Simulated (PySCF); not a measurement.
Input of a run (PBE0-D3(BJ)/def2-SVP geometry optimisation, gas phase (PySCF 2.14.0)), started from a GFN2-xTB structure with every atom displaced at random (by about 0.01 Å):
```
{"job": {"xc": "PBE0", "basis": "def2-SVP", "d3": "d3bj", "grid": 1, "shake": 0.01, "kind": "geom"}, "charge": 0, "multiplicity": 1}
O      3.940220    -0.252290    -1.069860
C      2.931590    -0.269350    -0.458280
C      1.808430    -0.309310     0.227740
Cl     2.067840    -0.770310     1.914150
C      0.507800    -0.012930    -0.293640
C     -0.625880    -0.043790     0.415440
Si    -2.305530     0.345310    -0.286320
H      0.524880     0.273450    -1.334500
H     -0.562270    -0.324600     1.480780
H     -2.178290     0.698880    -1.689510
H     -3.184870    -0.832250    -0.133240
H     -2.884230     1.468920     0.468410
```

Output (energies in Eh, forces in Eh/bohr):
```
step   0  E = -979.34450992  max force = 0.050095
step   1  E = -979.34680056  max force = 0.011801
step   2  E = -979.34742112  max force = 0.006468
step   3  E = -979.34751253  max force = 0.005246
step   4  E = -979.34790058  max force = 0.001415
step   5  E = -979.34795347  max force = 0.000638
step   6  E = -979.34796433  max force = 0.000563
step   7  E = -979.34796489  max force = 0.000245
optimisation converged
```

Question: Summarise the run.

Answer: The energy falls by 0.094 eV over 8 energy and gradient evaluations, the largest force component goes from 0.0501 to 2.4e-04 Eh/bohr, and the atoms move by 0.054 Å rms after alignment. The bond that changes most is Si7–H10 (SiH3 silicon to Si–H hydrogen), which lengthens by 0.044 Å. Bonds longer at the end by more than 0.005 Å: 7 of 11; shorter: 3. Among the angles that change most is C2–C3–Cl4, from 112.3° to 115.4°. The energy never rose by more than 1e-6 Eh on the way. The first step brought 66 % of the lowering.

Question: What are the final bond lengths?

Answer: O1=C2 1.158 Å, C2=C3 1.333 Å, C3–Cl4 1.738 Å, C3–C5 1.451 Å, C5=C6 1.346 Å, C6–Si7 1.860 Å, C5–H8 1.097 Å, C6–H9 1.097 Å, Si7–H10 1.496 Å, Si7–H11 1.497 Å, Si7–H12 1.497 Å. Numbering counts from 1 in the input's order; the species is `O=C=C(Cl)/C=C/[SiH3]`.

The run used 131 basis functions and 60 SCF cycles in all. On Intel Xeon 6975P-C, one thread, no GPU, shared host with 192 logical CPUs at a one-minute load of 38, this took 37 s of wall time and 0.51 GiB of memory at its peak.

No PBE0-D3(BJ)/def2-SVP frequencies stand behind this structure, so it isn't proved a minimum. The numbers are those of one conformer.

Shape of the structure used: `[O:1]=[C:2]=[C:3]([Cl:4])/[CH:5]=[CH:6]/[SiH3:7]`: C2–C3–C5–C6 -179°.
